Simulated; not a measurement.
All-electron atom: Md86+ in [Ne] 3s2 3p3. Calculated with a radial shooting solver on a logarithmic mesh with Libxc functionals: non-relativistic Kohn-Sham, LDA (Slater exchange, Perdew-Wang correlation), spin-unpolarised, spherical densities, point nucleus; relativity is left out, which matters for an element this heavy.

Normalised radial functions P(r) = r R(r), r in bohr:

```
   r/bohr * 3s (the largest magnitude, 2.93, reaches the edge; | marks zero)
 0.001179                             |  *
 0.001637                             |    *
 0.002272                             |     *
 0.003129                             |      *
 0.004343                             |        *
 0.005981                             |         *
 0.008303                             |         *
  0.01153                             |        *
  0.01587                             |   *
  0.02204                         *   |
  0.03059                 *           |
  0.04212            *                |
  0.05848                  *          |
  0.08053                             |     *
   0.1118                             |                       *
   0.1552                             |                          *
   0.2137                             |              *
   0.2967                             |   *
   0.4086                             *
```

3s: eigenvalue -12386.0 eV, 2 radial nodes at r = 0.0191, 0.0734 bohr, <r> = 0.143 bohr, 90 % of the charge inside 0.207 bohr.

Time and hardware: the calculation behind this took 0.04 s of wall time on one thread (processor not recorded).
